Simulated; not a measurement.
The numbers below are computed, except where a source is named.
Species: Th+. Configuration: [Rn] 7s2 7d1 (not the ground configuration).

Level of theory: Dirac Kohn-Sham, exchange-only B88, spin-unpolarised, spherical densities, finite nucleus; open shells fill j = l - 1/2 first; Fermi nuclear charge, rms radius 5.7848 fm (a radial shooting solver on a logarithmic mesh with Libxc functionals).

Energy parts (Ry):
total: -53036.0270
kinetic: 64147.8211
electron-nucleus: -136046.5131
Hartree: 19773.2131
exchange: -910.5481

Orbitals (lengths in bohr, moments of r in powers of bohr; r(90%) holds 90 % of the orbital's charge):
orbital,occ.,eigenvalue (Ry),<r^2>,r(90%)
1s1/2,2,-8061.655,0.0002787,0.0261
2s1/2,2,-1494.092,0.004120,0.0924
2p1/2,2,-1441.091,0.002849,0.0801
2p3/2,4,-1188.740,0.004017,0.0933
3s1/2,2,-374.9789,0.02664,0.225
3p1/2,2,-350.5915,0.02397,0.216
3p3/2,4,-292.7984,0.03013,0.241
3d3/2,4,-253.3408,0.02267,0.216
3d5/2,6,-241.4778,0.02432,0.223
4s1/2,2,-94.82682,0.1243,0.475
4p1/2,2,-83.85896,0.1243,0.479
4p3/2,4,-68.96286,0.1525,0.530
4d3/2,4,-51.26149,0.1530,0.540
4d5/2,6,-48.50579,0.1621,0.556
4f5/2,6,-25.28561,0.1589,0.572
4f7/2,8,-24.58312,0.1635,0.580
5s1/2,2,-21.49307,0.5451,0.987
5p1/2,2,-17.30728,0.5963,1.04
5p3/2,4,-13.89054,0.7324,1.15
5d3/2,4,-7.74235,0.9483,1.33
5d5/2,6,-7.23970,1.008,1.37
6s1/2,2,-4.14344,2.611,2.17
6p1/2,2,-2.92357,3.241,2.43
6p3/2,4,-2.32817,4.086,2.74
6d3/2,0,-0.91334,8.090,3.95
7s1/2,2,-0.87692,14.18,5.07
6d5/2,0,-0.86093,8.696,4.09
7p1/2,0,-0.59988,20.11,6.08
7p3/2,0,-0.51115,25.11,6.79
7d3/2,1,-0.23763,60.66,10.6
7d5/2,0,-0.23067,63.81,10.9

The highest occupied level is 7d3/2 at -3.233 eV. The configuration is held as typed, so some empty levels lie below it. The electron density at the nucleus is 5.219e+06 e/bohr^3. The density falls to 0.001 e/bohr^3 at r = 5.21 bohr.

Timing: the calculation behind this took 0.35 s of wall time on one thread (processor not recorded).
